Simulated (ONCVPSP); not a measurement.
## Pa: excitation energies, all-electron against ONCV

* Element: protactinium (Pa)
* Generator: ONCVPSP 4.0.1
* Type: optimised norm-conserving Vanderbilt (ONCV)
* Functional: PBEsol
* Relativity: fully relativistic
* Frozen core: [Xe] 4f14 5d10
* Valence charge: 13
* Reference configuration: 5f2 6s2 6p6 6d1 7s2
* Partial waves: 6s+7s: rc 2.50 bohr, ncon 4, nbas 7, qcut 4.8 1/bohr, 2 projectors; 6p: rc 2.35 bohr, ncon 4, nbas 7, qcut 6.1 1/bohr, 2 projectors, debl 3.8 Ha; 6d: rc 3.15 bohr, ncon 3, nbas 8, qcut 3.5 1/bohr, 2 projectors, debl 3.1 Ha; 5f: rc 2.15 bohr, ncon 5, nbas 10, qcut 8.4 1/bohr, 1 projector
* Local potential: polynomial inside 1.70 bohr (lpopt 5, dvloc0 4 Ha)
* Core correction: polynomial model core, fcfact 0.25

Open shells are filled in proportion to 2j + 1.

Energies are relative to the spin-unpolarised reference configuration 5f2 6s2 6p6 6d1 7s2; without spin polarisation the order of configurations can differ from experiment. Not all tests gave a result: 1 of 4 tests not solved or not reliable.

```json
{"valence configuration": "5f2 6s2 6p6 6d1 7s1", "charge": "+1", "ΔE all-electron (eV)": "6.636", "error AE − PS (meV)": "-0.5"}
{"valence configuration": "5f2 6s2 6p6 6d1 7s0", "charge": "+2", "ΔE all-electron (eV)": "18.450", "error AE − PS (meV)": "-4.2"}
{"valence configuration": "5f1 6s2 6p6 6d2 7s2", "charge": "0", "ΔE all-electron (eV)": "0.841", "error AE − PS (meV)": "+0.6"}
```

Levels in the configuration 5f2 6s2 6p6 6d1 7s1:

```
   level  all-electron (eV)  pseudo (eV)
5f j=7/2             -7.873       -7.886
5f j=5/2             -8.581       -8.595
6s j=1/2            -51.450      -51.467
6p j=3/2            -26.310      -26.308
6p j=1/2            -34.514      -34.517
6d j=5/2             -7.624       -7.620
6d j=3/2             -8.177       -8.174
7s j=1/2             -9.160       -9.161
```

Note: no bound ghost flagged; GHOST(+) flagged for s at 97.8 eV.

Time and hardware: the ONCVPSP run behind this took 7.3 s on one thread (processor not recorded).
